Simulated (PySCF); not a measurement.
Input for PySCF:
```python
from pyscf import gto, scf, dft, solvent

mol = gto.M(
    atom='''
Si   -0.00000000   -0.00000000   -1.16386787
Cl    0.00000000    0.00000000    0.95847942
''',
    basis='aug-cc-pvdz',
    spin=1,
    verbose=4,
)

mf = dft.UKS(mol)
mf.xc = 'pbe'
mf = mf.ddCOSMO()
mf.with_solvent.eps = 32.613
mf.kernel()
```

### Question
What does this run give for the number of basis functions, <S^2>, dipole moment, total energy, Mulliken (on the basis functions themselves) charges in atom order?

### Answer

The number of basis functions is 54 and the <S^2> comes out as 0.755. The dipole moment is 1.41 D and the total energy is -749.3385 Eh. The Mulliken (on the basis functions themselves) charges in atom order is Si1 0.29, Cl2 -0.29.

These values belong to the state on which the SCF converged, which isn't shown to be the lowest.
